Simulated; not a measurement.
B2H8N2 (`[BH2-]1[NH2+][BH2-][NH2+]1`). Total charge 0; spin multiplicity 1.

```xyz
12

B    -1.008   -0.454    0.026
N     0.291   -0.695   -0.874
B     1.008    0.454   -0.025
N    -0.292    0.696    0.873
H    -1.931   -0.027   -0.622
H    -1.267   -1.417    0.705
H     0.174   -0.490   -1.856
H     0.706   -1.612   -0.789
H     1.929    0.023    0.624
H     1.271    1.416   -0.703
H    -0.176    0.494    1.856
H    -0.707    1.613    0.786
```

List the harmonic frequencies (cm⁻¹, unscaled) at PBE0-D4/def2-TZVP. (Best estimate.)

The calculation gave: 77, 588, 634, 674, 730, 743, 794, 794, 816, 863, 996, 1050, 1053, 1071, 1084, 1128, 1153, 1190, 1196, 1214, 1624, 1640, 2487, 2504, 2549, 2554, 3566, 3567, 3637, 3638.

Is this a minimum?

Yes, all 30 modes are real.

Give the ideal-gas thermochemistry at 298.15 K and 1 bar (rigid rotor, harmonic oscillator; point group D2h, symmetry number 4).

Zero-point energy 272.8 kJ/mol; H(298) − E = 287.9 kJ/mol; entropy 277.5 J/(mol·K), of which translation 159.4, rotation 88.3, vibration 29.8; G(298) − E = 205.1 kJ/mol. Modes under 100 cm⁻¹ are hindered rotations or soft bends, so the harmonic entropy is rough.

Rotational constants (cm⁻¹)?

0.3687, 0.2985, 0.1906.

Wall-clock times of runs on this molecule (12 atoms): PBE0-D4/def2-TZVP relaxation, 66 s; PBE0-D4/def2-TZVP vibrational analysis, 2.2 min. They ran on 4 threads of Intel Xeon at 2.5 GHz. The hosts were shared, so the times are rough. The program was a development build.
